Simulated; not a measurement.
Program: an electronic-structure code.

input.yaml

```yaml
crystal:
  periodic: [false, false, false]
  atoms:
    - { symbol: O, position_ang: [-1.255056, 0.701809, 0.394286] }
    - { symbol: B, position_ang: [-0.061656, 0.047137, 0.270591] }
    - { symbol: S, position_ang: [0.803283, -0.303983, 1.856378] }
    - { symbol: S, position_ang: [0.710737, -0.49089, -1.333225] }
    - { symbol: H, position_ang: [-1.799157, 0.936805, -0.370296] }
    - { symbol: H, position_ang: [1.909208, -0.93174, 1.342055] }
    - { symbol: H, position_ang: [-0.24616, -0.027137, -2.20549] }
magnetization:
  spin_polarized: true
basis:
  gaussian: { orbitals: "6-31G" }
hamiltonian:
  xc: pbe0
md:
  timestep: 3.0
  n_steps: 25
  ensemble: nve
  temperature: 1500.0
  initial_velocities: maxwell_boltzmann
  seed: 290050
  dt: 0.5
```

Run as:

```bash
$ dft run input.yaml --threads 1 --pin off --max-ram 2048MiB --backend cpu --events-out ev --progress --plain --runs-dir out
```

**Question.** Does this input run?

**Answer.** The input was rejected before any iteration.

```
Error: YAML parse error: error: line 24 column 3: unknown field `dt`, expected one of timestep, n_steps, ensemble, temperature, temperature_schedule, friction, pressure, stress_2d, fix_cell, beads, quantum_up_to, nose_hoover, initial_velocities, initial_site_velocities, seed, constraints, density_extrapolation, masses
  --> <input>:24:3
   |
22 |   initial_velocities: maxwell_boltzmann
23 |   seed: 290050
24 |   dt: 0.5
   |   ^ unknown field `dt`, expected one of timestep, n_steps, ensemble, temperature, temperature_schedule, friction, pressure, stress_2d, fix_cell, beads, quantum_up_to, nose_hoover, initial_velocities, initial_site_velocities, seed, constraints, density_extrapolation, masses
```

Run time: the PBE0/6-31G dynamics run behind this (7 atoms in its input) lasted 0.02 s of wall time on one thread of Arm Neoverse V2. The host was shared, so the time is rough. The program was a development build.
